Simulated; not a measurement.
Program: an electronic-structure code. Geometries: PBE0-D4/def2-TZVP. ΔE: electronic, gas phase. CCSD(T)/CBS is the MP2 limit (def2-TZVPP, def2-QZVPP) plus CCSD(T) − MP2 in def2-TZVPP, frozen cores. This one scheme is used for every species. Functionals use def2-TZVPP. HSE06 is defined as in plane-wave codes. For Ge outer-core shells are correlated without core-valence functions, which leaves a few kJ/mol of doubt a bond. Scalar relativity is left out up to krypton. One conformer a species, not always the lowest.

Reaction (germylene formation by 1,1-elimination): `C[SiH2][GeH2][F]` → `C[SiH3]` + `[F][GeH]`

Question: Is it downhill or uphill in electronic energy at CCSD(T)/CBS, and by how much? (Estimate.)

Answer: the program gave: Uphill: ΔE = +1.32 eV.

Question: What do these levels give: LDA (SPW92), r2SCAN-D4, BHLYP-D4, BLYP, HSE06, RPA@PBE/def2-TZVPP? (Best estimate.)

Answer: the program gave: LDA (SPW92) 1.64, r2SCAN-D4 1.46, BHLYP-D4 1.29, BLYP 0.84, HSE06 1.38, RPA@PBE/def2-TZVPP 1.21 eV.

Largest T1 diagnostic among the species: 0.014.

The D4 term adds +0.13 eV with B3LYP and +0.07 eV with PBE0; it sums over pairs of atoms, weighted by their polarisabilities, and B3LYP, whose exchange is more repulsive, gets the larger term. In def2-TZVPP, CCSD(T) changes the Hartree–Fock value by +0.29 eV (the triples alone add +0.03 eV) and MP2 changes it by +0.39 eV.

B3LYP here is the variant with VWN-RPA as its local correlation; programs differ in this.

Wall times of runs on species here (3 to 11 atoms): PBE0-D4/def2-TZVPP single point (3 runs), 0.7 to 2.8 s each on 2 to 4 threads; r2SCAN-D4/def2-TZVPP single point (3 runs), 1.4 to 4.5 s each on 2 to 4 threads; PBE0-D4/def2-TZVP vibrational analysis (3 runs), 13 s to 2.4 min each on 2 to 4 threads; CCSD(T)/def2-QZVPP single point, 29 s on 2 threads. The processor was Arm Neoverse V2 (where recorded). Some hosts were shared with other jobs. The program was a development build.
